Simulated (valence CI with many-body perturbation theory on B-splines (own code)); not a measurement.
Values are calculated unless marked as measured or tabulated.
# Cf91+: magnetic and hyperfine properties of the levels

Method: relativistic CI+MBPT: five valence electrons over a frozen Dirac-Fock core [He], radial functions for each j: 11 s, 11 p, 10 d, 8 f, 5 g, 2 h, with the one-electron correlation potential Σ1, the two-electron term Σ2, the three-electron term Σ3, Breit, model QED; selected CI, second order for the rest, scaled by the run's own slope (own B-spline code, finite nucleus).

The last digits are not significant, and no measured levels were compared; by estimate large intervals hold to a few tenths of a per cent, small ones and those within an open d or f shell to about a per cent. Among the levels kept, up to 7700 cm⁻¹ of a level comes from second order outside the variational space, and about a tenth of that is noise between levels of different J, which matters for small intervals.

A/g_I is the dipole constant over the nuclear g factor μ/I (μ in nuclear magnetons, uniformly magnetised nucleus), B/Q the quadrupole constant per barn. Both hold the static response of the core; the bare values leave it out. Large factors of s and p1/2 electrons are usually good to 5 to 10 %; those of open d and f shells near neutrality can be off by tens of per cent, and small factors of p3/2, d and f electrons come from cancelling terms and can be off by a factor of two or in sign, in half-filled shells by more. B is blank for J = 1/2, where it vanishes, and for nearly pure S terms. Energies count from the lowest level.

Levels are named by their leading jj configuration (3d3/2^4 stands for four electrons in 3d with j = 3/2), which in mixed levels can hold well under half, so a name can repeat and another be missing. Letters in brackets count levels of one name in rising energy.

| Level | E (eV) | g | A/g_I (MHz) | A/g_I bare | B/Q (MHz/b) | B/Q bare |
| --- | --- | --- | --- | --- | --- | --- |
| (2s^2 2p1/2^2 2p3/2) J=3/2 | 0 | 1.274 | 2100000 | 2140000 | 4380000 | 4390000 |
| (2s^2 2p1/2 2p3/2^2) J=3/2 | 5424 | 1.409 | -4780000 | -4720000 | 115000 | 115000 |
| (2s^2 2p1/2 2p3/2^2) J=5/2 | 5443 | 1.128 | 9020000 | 9030000 | -9070 | -9090 |
| (2s^2 2p1/2 2p3/2^2) J=1/2 | 5531 | 0.567 | 3.66e+07 | 3.65e+07 |  |  |
| (2s 2p1/2^2 2p3/2^2) J=5/2 | 5979 | 1.401 | 2.19e+07 | 2.18e+07 | 274000 | 275000 |
| (2s 2p1/2^2 2p3/2^2) J=1/2 | 6141 | 1.922 | 1.01e+08 | 1.01e+08 |  |  |
| (2s 2p1/2^2 2p3/2^2) J=3/2 | 6142 | 1.142 | -1.78e+07 | -1.75e+07 | -233000 | -233000 |
| (2s^2 2p3/2^3) J=3/2 | 10979 | 1.264 | 2140000 | 2180000 | -4520000 | -4520000 |
| (2s 2p1/2 2p3/2^3) J=3/2 [a] | 11454 | 1.569 | 2.19e+07 | 2.17e+07 | -3450000 | -3460000 |
| (2s 2p1/2 2p3/2^3) J=5/2 | 11496 | 1.252 | 2.90e+07 | 2.88e+07 | -4720000 | -4730000 |
| (2s 2p1/2 2p3/2^3) J=1/2 | 11611 | 1.303 | -4.27e+07 | -4.23e+07 |  |  |
| (2s 2p1/2 2p3/2^3) J=3/2 [b] | 11612 | 0.960 | 177000 | 322000 | -1650000 | -1660000 |
| (2p1/2^2 2p3/2^3) J=3/2 | 12225 | 1.269 | 2020000 | 2110000 | -4430000 | -4430000 |
| (2s^2 2p1/2^2 3s) J=1/2 | 15163 | 1.966 | 2.93e+07 | 2.91e+07 |  |  |
| (2s^2 2p1/2^2 3p1/2) J=1/2 | 15332 | 0.625 | 1.12e+07 | 1.11e+07 |  |  |
| (2s^2 2p1/2^2 3p3/2) J=3/2 | 16948 | 1.306 | 646000 | 662000 | 1410000 | 1410000 |
| (2s^2 2p1/2^2 3d3/2) J=3/2 | 17072 | 0.770 | 370000 | 370000 | 259000 | 260000 |
| (2s 2p3/2^4) J=1/2 | 17083 | 1.880 | 1.02e+08 | 1.01e+08 |  |  |
| (2s^2 2p1/2^2 3d5/2) J=5/2 | 17446 | 1.175 | 124000 | 124000 | 252000 | 254000 |
| (2p1/2 2p3/2^4) J=1/2 | 17703 | 0.567 | 3.68e+07 | 3.67e+07 |  |  |
| (2s^2 2p1/2 2p3/2 3s) J=3/2 [a] | 20624 | 1.627 | 3980000 | 3970000 | 2890000 | 2890000 |
| (2s^2 2p1/2 2p3/2 3s) J=1/2 | 20639 | 1.269 | -1.85e+07 | -1.83e+07 |  |  |
| (2s^2 2p1/2 2p3/2 3s) J=5/2 | 20640 | 1.269 | 1.45e+07 | 1.45e+07 | 4360000 | 4360000 |
| (2s^2 2p1/2 2p3/2 3s) J=3/2 [b] | 20652 | 0.911 | 8550000 | 8600000 | 2460000 | 2470000 |
| (2s^2 2p1/2 2p3/2 3p1/2) J=1/2 | 20788 | 1.712 | -1.24e+07 | -1.23e+07 |  |  |
| (2s^2 2p1/2 2p3/2 3p1/2) J=3/2 [a] | 20793 | 1.092 | 6810000 | 6830000 | 870000 | 871000 |
| (2s^2 2p1/2 2p3/2 3p1/2) J=5/2 | 20802 | 1.003 | 1.09e+07 | 1.09e+07 | 4340000 | 4350000 |
| (2s^2 2p1/2 2p3/2 3p1/2) J=3/2 [b] | 20882 | 1.268 | 3320000 | 3360000 | 4410000 | 4420000 |
| (2s 2p1/2^2 2p3/2 3s) J=5/2 | 21122 | 1.543 | 2.75e+07 | 2.73e+07 | 4420000 | 4430000 |
| (2s 2p1/2^2 2p3/2 3s) J=3/2 [a] | 21168 | 1.373 | 3.07e+07 | 3.05e+07 | 2310000 | 2320000 |
| (2s 2p1/2^2 2p3/2 3s) J=1/2 | 21268 | 0.813 | -4.03e+07 | -3.97e+07 |  |  |
| (2s 2p1/2^2 2p3/2 3s) J=3/2 [b] | 21285 | 1.349 | -9640000 | -9460000 | 3170000 | 3170000 |
| (2s 2p1/2^2 2p3/2 3p1/2) J=5/2 | 21302 | 1.278 | 2.38e+07 | 2.37e+07 | 4380000 | 4380000 |
| (2s 2p1/2^2 2p3/2 3p1/2) J=3/2 [a] | 21305 | 1.602 | 3.05e+07 | 3.02e+07 | 3050000 | 3050000 |
| (2s 2p1/2^2 2p3/2 3p1/2) J=1/2 | 21434 | 1.255 | -3.42e+07 | -3.37e+07 |  |  |
| (2s 2p1/2^2 2p3/2 3p1/2) J=3/2 [b] | 21435 | 0.942 | -1.18e+07 | -1.16e+07 | 2400000 | 2400000 |
| (2s^2 2p1/2^2 4s) J=1/2 | 22172 | 1.981 | 1.19e+07 | 1.18e+07 |  |  |
| (2s^2 2p1/2^2 4p1/2) J=1/2 | 22239 | 0.643 | 4630000 | 4610000 |  |  |
| (2s^2 2p1/2 2p3/2 3p3/2) J=5/2 [a] | 22393 | 1.389 | -3560000 | -3520000 | 4820000 | 4820000 |
| (2s^2 2p1/2 2p3/2 3p3/2) J=1/2 [a] | 22397 | 1.539 | -1.04e+07 | -1.03e+07 |  |  |

Time and hardware: the run behind this took 2.4 min of wall time on one thread of Arm Neoverse V1. The host was shared, so the time is rough.
